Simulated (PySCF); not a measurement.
Molecule: `F[SiH2]C#[C][GeH3]`, C2H5FGeSi.

Geometry:
| atom | x (Å) | y (Å) | z (Å) |
| --- | --- | --- | --- |
| F1 | 3.361 | -1.361 | 0.819 |
| Si2 | 2.459 | -1.337 | -0.530 |
| C3 | 0.809 | -0.664 | -0.134 |
| C4 | -0.302 | -0.215 | 0.114 |
| Ge5 | -2.029 | 0.488 | 0.514 |
| H6 | 3.136 | -0.462 | -1.522 |
| H7 | 2.329 | -2.732 | -1.024 |
| H8 | -2.399 | 1.508 | -0.571 |
| H9 | -1.965 | 1.163 | 1.890 |
| H10 | -3.035 | -0.671 | 0.526 |

Geometry PBE0-D3(BJ)/def2-SVP throughout; GIAO in PySCF 2.14.0 with density-fitted response routines, gas phase, one conformer, non-relativistic; equivalent atoms averaged; basis pcSseg-2.

Q: How do the shifts δ (against CFCl3, TMS, GeMe4 at the same level) depend on the functional? (ppm; last column core-seconds on shared hosts with different chips, so compare them loosely; the GGAs took longer than the global hybrids here, which isn't the general rule, and the cause wasn't traced)

A: 
```tsv
functional	kind	F1	Si2	C4	C3	Ge5	H6/H7	H8/H9/H10	core-s
HF	Hartree–Fock	-152.8	-45.3	123.6	118.7	-232.7	4.56	4.01	27
LDA	LDA	-235.2	-31.8	124.6	121.9	-311.5	5.59	4.64	52
PBE	GGA	-229.6	-38.6	118.3	116.4	-292.6	5.32	4.41	58
BLYP	GGA	-226.6	-47.1	116.8	115.0	-300.7	5.20	4.39	64
BP86	GGA	-228.9	-39.9	117.6	115.6	-291.9	5.30	4.45	68
OPBE	GGA	-223.2	-34.1	114.3	112.2	-272.0	5.20	4.32	66
KT2	GGA	-235.7	-37.4	109.2	109.3	-281.7	5.27	4.42	91
KT3	GGA	-227.4	-41.2	107.5	106.9	-273.4	5.04	4.23	82
B97-D	GGA	-222.0	-44.8	112.8	110.9	-289.6	5.10	4.41	69
B3LYP	global hybrid	-207.7	-44.7	119.4	116.8	-282.9	5.02	4.30	52
PBE0	global hybrid	-205.8	-37.3	121.0	118.0	-271.2	5.08	4.30	56
mPW1PW91	global hybrid	-204.3	-38.2	120.8	117.8	-270.2	5.04	4.30	53
WP04	global hybrid	-204.4	-51.9	114.8	110.5	-255.5	4.38	3.86	27
B97-2	global hybrid	-205.3	-40.4	117.3	114.5	-269.8	4.98	4.27	28
BHandHLYP	global hybrid	-184.2	-43.7	122.0	118.3	-261.1	4.80	4.18	28
CAM-B3LYP	range-separated hybrid	-195.3	-39.7	122.3	119.0	-279.5	4.99	4.26	40
wB97X-D	range-separated hybrid	-196.6	-38.0	121.2	117.9	-269.6	4.99	4.23	38
LC-wPBE	range-separated hybrid	-185.0	-28.9	126.3	122.0	-263.8	4.94	4.16	46
```

Q: Which nucleus moves most, in ppm?

A: F1 (fluorine bonded to Si): from -235.7 ppm with KT2 to -152.8 ppm with HF. The smallest spread is 0.79 ppm, at H8/H9/H10. Proton shifts span only some 12 ppm, so a few tenths of a ppm matter as much there as several ppm in carbon.

Relativistic effects, spin–orbit coupling among them, are left out; they matter for Ge and for the light atoms bonded to it.
